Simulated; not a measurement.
`CC1[SiH2]S1` → `C1[SiH2]S1` + `[CH2]` (triplet) at 700 K and 1 bar (formal loss of a carbene).

Program: an electronic-structure code. Geometries: PBE0-D4/def2-TZVP. ΔE: electronic, gas phase. CBS: MP2 limit from def2 TZ/QZ plus the TZ coupled-cluster correction, frozen cores. This one scheme is used for every species. Triplets are unrestricted, without spin–orbit coupling.

```
          species  CCSD(T)/CBS energy (Eh)  H − E (kJ/mol)  S (J/(mol·K))
    `CC1[SiH2]S1`               -766.56683           259.5          412.1
     `C1[SiH2]S1`               -727.30403           168.0          353.4
`[CH2]` (triplet)                -39.09499            70.4          226.8
```

H − E and S are ideal-gas, rigid-rotor, harmonic terms from PBE0-D4/def2-TZVP, for one conformer and one mirror image of each species, with the whole ground term of open shells counted as degenerate. 1 Eh = 2625.50 kJ/mol, R = 8.31446 J/(mol·K).

Problem. By hand: ΔE, ΔH, ΔS and ΔG.

Solution. ΔE = (-727.30403) + (-39.09499) − (-766.56683) = 0.16781 Eh = 440.6 kJ/mol. Δ(H − E) = 168.0 + 70.4 − 259.5 = -21.1, so ΔH = 419.5 kJ/mol. ΔS = 353.4 + 226.8 − 412.1 = 168.1 J/(mol·K). ΔG = 419.5 − 700 × (168.1)/1000 = 301.8 kJ/mol.

Problem. By hand: the equilibrium constant, and the temperature at which ΔG would vanish if ΔH and ΔS stayed fixed.

Solution. log₁₀ K = −ΔG/(RT ln 10) = -22.5. ΔG = 0 at ΔH/ΔS = 2496 K.

The number of gas molecules changes by +1, which sets the sign of ΔS. A doubt of 5 kJ/mol in ΔE shifts log₁₀ K by 0.4 here. Other conformers and mirror images would add mixing entropy, several J/(mol·K) or more a flexible species. A triplet takes part, so the spin changes. These are equilibria of isolated gas molecules and say nothing of rates. Largest T1 diagnostic: 0.012 (customary marks: 0.02 for closed shells, 0.045 for open ones).

Wall-clock times of runs on species here (3 to 10 atoms): PBE0-D4/def2-TZVP relaxation (3 runs), 2.4 to 35 s each; PBE0-D4/def2-TZVP vibrational analysis (3 runs), 1.9 s to 3.2 min each. They ran on 2 threads of various AMD EPYC and Arm Neoverse processors. The hosts were shared with other jobs. The program was a development build.
